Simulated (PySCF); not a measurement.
Method: PySCF with TPSSh-D3(BJ)/def2-TZVP // r2SCAN-D4/def2-SVP. Gas-phase values, no solvent. One relaxed conformer stands for a flexible species; it need not be the lowest. 

Reference species: [Zr(OCH3)2(Br)2] (neutral, multiplicity 1).

```yaml
mean_distance_from_the_central_atom_to_its_bonded_neighbours: 2.214 Å
coordination_number: 4
```

Changed species: [Zr(OCH3)3(Br)] (1 of 4 OCH3 replaced by Br; the reference has 2 of 4 OCH3 replaced by Br).

Q: What does the change do to the mean distance from the central atom to its bonded neighbours and coordination number?

A: the mean distance from the central atom to its bonded neighbours falls by 0.136 Å, to 2.078 Å; the coordination number stays essentially unchanged.
